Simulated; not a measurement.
Someone proposes this structure and relaxes it. H2O3Si3, drawn as O=[Si](O)[Si]1=[SiH]O1.

```xyz
8

Si    -1.5613    -0.5842    -0.1583
O     -2.3702    -1.9288    -0.0832
O     -2.3817     0.9051    -0.5125
Si     0.6446    -0.5861     0.1902
O      2.1654    -1.4485     0.5604
Si     2.2845     0.3177     0.3127
H     -1.8594     1.7707    -0.5607
H      3.0781     1.5540     0.2515
```
Charge 0, spin multiplicity 1.

Q: Does this structure survive relaxation with PBE0/def2-TZVP, restricted, and what comes out?

A: After 37 energy evaluations the energy has fallen by 5.37 eV and it rearranges. Against the intended bonding: Newly counted as bonds: Si1–Si6 (3.98 → 2.37 Å), O2–Si6 (5.18 → 1.67 Å). The end point (C1): minimum.

Final geometry:
```xyz
8

Si    -1.0295    -0.0408     0.0881
O     -0.0146    -0.9818    -0.8605
O     -2.0361     0.7373    -0.9376
Si     0.5287     0.4704     1.9304
O      1.5041    -0.8996     1.4143
Si     1.3159    -0.2982    -0.1091
H     -2.7625     1.2241    -0.5402
H      2.4939    -0.2116    -0.9854
```

The run left the plane of its flat start without a push: numerical noise or an electronic solution of lower symmetry broke it. Bonds are judged by distance (1.2 times the sum of covalent radii, 1.32 for bridging hydrogen, 1.5 where pieces are held stiffly; atoms across a flat four-ring of two O, N, S or halogen bridges, and doubly bridged s-block atoms, are not joined).
